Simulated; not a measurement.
The numbers below are computed, except where a source is named.
Exchange energies: the exact (Fock) value of the Kohn-Sham orbitals and density-functional approximations, in hartree. Species: No+ [Rn] 5f14 7s1; Bk4+ [Rn] 5f7. Code: a radial shooting solver on a logarithmic mesh with Libxc functionals. Model: non-relativistic Kohn-Sham, LDA (Slater exchange, Perdew-Wang correlation), spin-polarised, spherical densities, point nucleus. Every spin shell is full or empty, so the densities are truly spherical. Functionals are evaluated on that one density, not self-consistently.

functional       No+      Bk4+
exact       -511.515  -469.147
LDA          -494.37   -452.73
PBE          -510.06   -467.53
RPBE         -510.54   -468.01
OPTX         -522.90   -479.04
WC           -508.89   -466.41
SOGGA        -503.41   -461.27
APBE         -512.74   -470.06
SCAN         -511.64   -469.13
r2SCAN       -510.46   -468.05
MS2          -508.24   -465.93
TASK         -503.22   -461.23

Of two timed runs behind this, the shorter needed 0.35 s of wall time and the longer 0.39 s, on one thread (processor not recorded).
